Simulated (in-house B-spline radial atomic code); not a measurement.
The numbers below are computed, except where a source is named.
Extrapolating the RPA correlation energy in partial waves: the rutherfordium ion Rf⁴⁺

All-electron RPA on PBE0 orbitals from a B-spline radial code for spherical atoms, scalar-relativistic (spin-free one-electron X2C), finite nucleus, configuration [Rn] 5f14. Without the two-electron picture change, the correlation of inner shells comes somewhat too large for so heavy an element. With empty states up to angular momentum L the sums are:

```json
{"L": "5", "E_c(L) (hartree)": "-8.105971"}
{"L": "6", "E_c(L) (hartree)": "-8.734663"}
{"L": "7", "E_c(L) (hartree)": "-9.074397"}
{"L": "8", "E_c(L) (hartree)": "-9.272097"}
{"L": "9", "E_c(L) (hartree)": "-9.389539"}
```

For large l each further wave adds A/(l + 1/2)⁴, because the basis must build the cusp where two electrons meet.

Question: Estimate the limit from L = 8 and L = 9.

Answer: Wave 9 adds -0.117442, against a sum of (l + 1/2)⁻⁴ of 1.22774e-04, so A = -956.57. The sum over l > 9 is ζ(4, 10.5) = 3.3168e-04, close to 1/(3 × 10³) = 3.3333e-04. The tail is -0.317277 and the limit -9.70682 hartree.

Question: How good is the estimate?

Answer: A run to L = 11 sums to -9.50913 and extrapolates to -9.66584 hartree, 17.92 millihartree from the run before, so it has not settled and is itself too deep. The estimate differs from that by -40.98 millihartree, while the bare sum at L = 9 misses 276.3 millihartree (2.9 %).

Time and hardware: 7 timed runs behind this took 7 to 14 s of wall time each (median 10 s), on one thread (processor not recorded).
